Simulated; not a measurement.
Initial-state core-level shifts of neutral lawrencium when its valence configuration changes from [Rn] 5f14 7s2 7p1. All-electron calculation, scalar-relativistic Kohn-Sham, BLYP, spin-unpolarised, spherical densities, finite nucleus; Fermi nuclear charge, rms radius 5.95 fm (estimated from 0.836 A^(1/3) + 0.57 fm). Program: a radial shooting solver on a logarithmic mesh with Libxc functionals. Shifts are changes of the shell-averaged eigenvalues in eV (positive: less bound); the change of the density at the nucleus, which sets a Mossbauer isomer shift, is in e/bohr^3, on a base of 1.783e+07.

valence                    2s       4s       4p       5p  density at nucleus
5f14 7s1.5 7p1.5       -0.946   -0.943   -0.943   -0.945                -195
5f13 7s2 7p2           -9.674   -9.954   -9.937   -9.671                +487
5f14 6d0.5 7s1.5 7p1   +0.441   +0.433   +0.433   +0.441                -241
5f12 7s2 7p3          -19.861  -20.435  -20.392  -19.731               +1006
5f13 6d1 7s2 7p1       -6.516   -6.830   -6.813   -6.538                +344
5f13.5 7s2 7p1.5       -4.771   -4.909   -4.901   -4.784                +239
5f14 6d2 7p1           +1.409   +1.384   +1.386   +1.416                -901
5f14 6d1 7s1 7p1       +0.819   +0.804   +0.805   +0.821                -470
5f14 7s1 7p2           -1.848   -1.843   -1.843   -1.846                -410

Cost: 10 timed runs behind this took 0.23 to 0.27 s of wall time each (median 0.24 s), on one thread (processor not recorded).
